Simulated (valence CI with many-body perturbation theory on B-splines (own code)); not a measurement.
# Isoelectronic trend, 71 electrons, Hf+ to Ts46+

Level of theory: relativistic CI+MBPT: three valence electrons over a frozen Dirac-Fock core [Xe] 4f14, a basis of 9 s, 9 p, 10 d, 8 f, 5 g, 3 h, 1 i functions for each j, with the one-electron correlation potential Σ1, the two-electron term Σ2, the three-electron term Σ3, Breit, model QED; selected CI, second order for the rest (own B-spline code, finite nucleus). Basis and details of the method differ along the sequence, and some ions are missing.

Excitation energies in eV above the lowest level of each ion. Labels name the leading LS component, so a column can jump where levels mix; a blank means that no level of the computed list carries the label, and where several do, the lowest of them is shown. The ionisation energies from NIST are mostly theoretical or semi-empirical. By estimate, terms of the open shell hold to 2 to 4 % up to charges of about 25 and to about 1 % beyond; near the neutral end and where shells cross, configurations can be misplaced by 0.1 to 0.6 eV.

```csv
Ion,Lowest level,IE (eV),"IE, NIST (eV)",5d3 4F_5/2,5d3 2G_7/2,5d3 4P_1/2,5d3 2H_9/2,5d3 2D_5/2,5d3 2D_3/2,5d3 2P_1/2
Hf+,5d 6s2 2D_3/2,14.329,14.61 ± 0.04,2.229,,3.102,3.251,,,
Re4+,5d3 4F_3/2,53.549,51.9 ± 1.9,0.5906,2.376,1.839,2.477,3.645,2.940,3.006
Pt7+,5d3 4F_3/2,109.63,109 ± 2.1,1.247,3.935,2.795,4.126,5.843,4.798,5.019
Tl10+,5d3 4F_3/2,178.22,177 ± 2.4,2.186,5.972,3.955,,8.352,7.098,7.419
At14+,5d3 4F_3/2,287.8,287 ± 3,3.936,9.647,5.956,,12.30,15.85,11.51
Ra17+,5d3 4F_3/2,383.07,382 ± 3,5.666,,7.860,,16.00,20.58,15.37
Pa20+,5d3 4F_3/2,489.33,488 ± 4,7.794,9.874,10.16,10.09,20.51,25.97,20.00
Cf27+,5d3 4F_3/2,779.46,778 ± 4,14.55,17.16,17.30,17.27,22.83,41.78,34.36
Md30+,5d3 4F_3/2,921.77,920 ± 4,18.34,21.16,21.24,21.22,27.26,50.26,42.28
Rf33+,5d3 4F_3/2,1074.9,1073 ± 5,22.73,25.75,25.79,25.77,32.28,59.93,51.40
Bh36+,5d3 2D_3/2,1238.8,1237 ± 5,27.78,31.01,31.01,30.99,37.95,0,61.85
Ds39+,5d3 2D_3/2,1413.5,1412 ± 4,33.56,36.99,36.95,36.93,44.34,0,73.74
Fl43+,5d3 2D_3/2,1663.4,,42.50,46.19,46.10,46.09,54.09,0,92.07
Ts46+,5d3 2D_3/2,1863.5,,50.21,54.11,53.98,53.96,62.40,0,107.8
```

(1) Does the computed ground configuration or its J change in this range?

Shares of the ionisation energy in eV, for some of the ions:

```json
{"Ion": "Hf+", "Σ1": "0.419", "Σ2": "-0.303", "Σ3": "-0.00896", "Breit": "-0.0174", "QED": "-0.0295"}
{"Ion": "Pt7+", "Σ1": "1.68", "Σ2": "0.860", "Σ3": "-0.000148", "Breit": "-0.0281", "QED": "0.0158"}
{"Ion": "At14+", "Σ1": "2.01", "Σ2": "1.01", "Σ3": "0.00551", "Breit": "-0.140", "QED": "0.0337"}
{"Ion": "Pa20+", "Σ1": "2.21", "Σ2": "1.09", "Σ3": "0.00530", "Breit": "-0.296", "QED": "0.0521"}
{"Ion": "Md30+", "Σ1": "2.48", "Σ2": "1.23", "Σ3": "-0.00214", "Breit": "-0.698", "QED": "0.0881"}
{"Ion": "Bh36+", "Σ1": "2.62", "Σ2": "1.32", "Σ3": "-0.00845", "Breit": "-1.04", "QED": "0.111"}
{"Ion": "Fl43+", "Σ1": "2.78", "Σ2": "1.43", "Σ3": "-0.0163", "Breit": "-1.54", "QED": "0.134"}
```

Answers

(1) Yes, from 5d 6s2 2D_3/2 in Hf+ to 5d3 4F_3/2 in Re4+.

Timing: 14 timed runs behind this needed 56 s to 3.7 min of wall time each (median 81 s), on one thread of various AMD EPYC, Arm Neoverse and Intel Xeon processors. The hosts were shared with other jobs.
